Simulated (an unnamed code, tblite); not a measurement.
Removing and adding an electron: C₁₆H₃₆Si₁₆, a nanocrystal cut from zinc blende SiC (hydrogen-capped). The state is a singlet with charge 0. Geometry: PBE-D4/def2-SVP. The unnamed code, gas phase; energy differences of separate SCF runs; the oxidised species was run as a doublet alone; the reduced species was run as a doublet alone.

Cartesian coordinates in Å:
```
Si 0.196 -2.420 2.222
Si -2.359 -0.631 1.955
Si 1.948 0.145 2.649
Si -0.605 1.936 2.381
Si -4.201 -0.851 -0.574
Si -1.643 -2.644 -0.300
Si 0.123 -0.106 0.134
Si 0.835 -2.111 -2.151
Si -1.704 -0.340 -2.377
Si 2.671 -1.887 0.373
Si 2.570 0.430 -1.729
Si -2.419 1.673 -0.123
Si -0.711 4.257 0.274
Si 0.032 2.201 -1.955
Si 1.847 2.463 0.549
Si 0.728 0.210 -4.257
C -0.623 -3.604 0.981
C -3.072 -1.787 0.621
C -1.304 -1.686 3.129
C 0.577 1.067 3.587
C 1.239 -1.071 1.349
C -1.311 0.713 1.100
C 2.912 1.570 1.841
C 0.387 3.276 1.462
C 2.035 -3.032 -1.004
C -3.125 0.465 -1.408
C -0.591 -1.312 -1.169
C 1.155 1.244 -0.744
C 1.814 -0.736 -3.031
C -0.667 0.994 -3.245
C 3.688 -0.611 -0.601
C -1.385 3.013 -0.984
H 1.090 -3.173 3.179
H -3.482 0.036 2.714
H 2.827 -0.631 3.601
H -1.751 2.568 3.135
H -5.348 -0.208 0.167
H -4.786 -1.788 -1.603
H -2.194 -3.587 -1.344
H 0.251 -3.062 -3.170
H -2.266 -1.293 -3.405
H 3.544 -2.644 1.346
H 3.375 1.512 -2.411
H -3.551 2.319 0.642
H -1.842 4.923 1.019
H 0.083 5.337 -0.419
H 0.849 3.267 -2.647
H 2.662 3.518 -0.164
H 0.165 -0.722 -5.303
H 1.528 1.273 -4.971
H -1.326 -4.244 1.559
H 0.098 -4.288 0.493
H -3.668 -2.576 1.135
H -1.931 -2.542 3.465
H -1.028 -1.121 4.040
H 0.026 0.422 4.298
H 1.074 1.856 4.195
H 3.146 2.301 2.646
H 3.882 1.251 1.414
H 0.806 3.973 2.223
H 1.588 -3.968 -0.619
H 2.918 -3.329 -1.612
H -3.747 1.048 -2.125
H 2.651 -1.215 -3.588
H -1.338 1.566 -3.926
H 4.317 0.030 0.046
H 4.385 -1.182 -1.255
H -2.042 3.545 -1.710
```

The xTB rows come from tblite. Correlated methods freeze 96 core orbitals. Single mean-field runs in def2-SVP are fitted with def2-universal-jkfit. HOMO above LUMO, or a gap near zero within one spin, warns that the state may not be the lowest or that an electron is smeared out.

Estimate orbital energies and vertical ionisation energies and electron affinities at: GFN1-xTB; GFN2-xTB; PBE-D4/def2-SVP; PBE0-D4/def2-SVP; B2PLYP/def2-SVP.


| level | −HOMO (eV) | vertical IE (eV) | −LUMO (eV) | vertical EA (eV) | HOMO–LUMO gap (eV) | IE − EA (eV) | remarks |
| --- | --- | --- | --- | --- | --- | --- | --- |
| GFN1-xTB | 10.14 | 11.57 | 5.64 | 4.27 | 4.50 | 7.30 | – |
| GFN2-xTB | 9.53 | 11.04 | 5.36 | 3.91 | 4.18 | 7.13 | – |
| PBE-D4/def2-SVP | 6.18 | 7.83 | 1.37 | 0.04 | 4.81 | 7.79 | HOMO above zero (-1 doublet), gap within one spin near zero (+1 doublet), gap within one spin near zero (-1 doublet) |
| PBE0-D4/def2-SVP | 7.32 | 8.46 | 0.63 | -0.25 | 6.70 | 8.71 | HOMO above zero (-1 doublet) |
| B2PLYP/def2-SVP | – | 8.39 | – | -0.58 | – | 8.97 | – |

   A HOMO above zero means that the electron is unbound at that level or that self-interaction error raises the level; the energy of removing that electron tells which. Raw xTB energy differences between charge states are shifted by several eV; the methods need an empirical correction for them. Sets without diffuse functions give affinities that are too small. A negative affinity means that the extra electron isn't bound; its size then hangs on the basis.

Timing (inputs of 68 atoms), wall time on AMD EPYC 7R13, plus one NVIDIA H100 GPU: PBE-D4/def2-SVP single point in the unnamed code (3 runs), 5.5 to 12 s each on one NVIDIA H100 GPU, with 4 threads; PBE0-D4/def2-SVP single point in the unnamed code (3 runs), 10 to 26 s each on one NVIDIA H100 GPU, with 4 threads. The times give a sense of scale, and aren't a controlled comparison. The hosts and some GPUs were shared with other jobs. The unnamed code was a development build.
